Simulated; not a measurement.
Values are calculated unless marked as measured or tabulated.
All-electron atom: the uranium ion U+ in [Rn] 5f3 7s2. Level of theory: scalar-relativistic Kohn-Sham, BLYP, spin-unpolarised, spherical densities, finite nucleus; Fermi nuclear charge, rms radius 5.8571 fm (a radial shooting solver on a logarithmic mesh with Libxc functionals).

Unscreened Slater integrals over Kohn-Sham orbitals (eV). Empty in this configuration: 6d.

integral,value
"F0(7s,7s)",6.6307
"F0(7s,5f)",8.2606
"G3(7s,5f)",0.65109
"F0(7s,6p)",8.0655
"G1(7s,6p)",0.83279
"F0(7s,6s)",8.2626
"G0(7s,6s)",0.35160
"F0(7s,6d)",7.2977
"G2(7s,6d)",2.8274
"F0(5f,5f)",17.097
"F2(5f,5f)",8.3262
"F4(5f,5f)",5.3655
"F6(5f,5f)",3.9121
"F0(5f,6p)",14.728
"F2(5f,6p)",6.8366
"G2(5f,6p)",5.0018
"G4(5f,6p)",3.6089
"F0(5f,6s)",16.730
"G3(5f,6s)",5.6100
"F0(5f,6d)",10.448
"F2(5f,6d)",3.6204
"F4(5f,6d)",1.9865
"G1(5f,6d)",2.4556
"G3(5f,6d)",1.7524
"G5(5f,6d)",1.2962
"F0(6p,6p)",13.544
"F2(6p,6p)",7.4015
"F0(6p,6s)",14.793
"G1(6p,6s)",9.2193
"F0(6p,6d)",10.109
"F2(6p,6d)",4.6211
"G1(6p,6d)",4.8668
"G3(6p,6d)",3.0461
"F0(6s,6s)",16.644
"F0(6s,6d)",10.512
"G2(6s,6d)",2.2944
"F0(6d,6d)",8.5197
"F2(6d,6d)",4.4701
"F4(6d,6d)",2.9562

Derived for the open shells (J is the average intra-shell exchange parameter used in DFT+U). 5f: F4/F2 = 0.644, F6/F2 = 0.470, J = (286 F2 + 195 F4 + 250 F6)/6435 = 0.6846 eV.

Cost: the run behind this needed 0.15 s of wall time on one thread (processor not recorded).
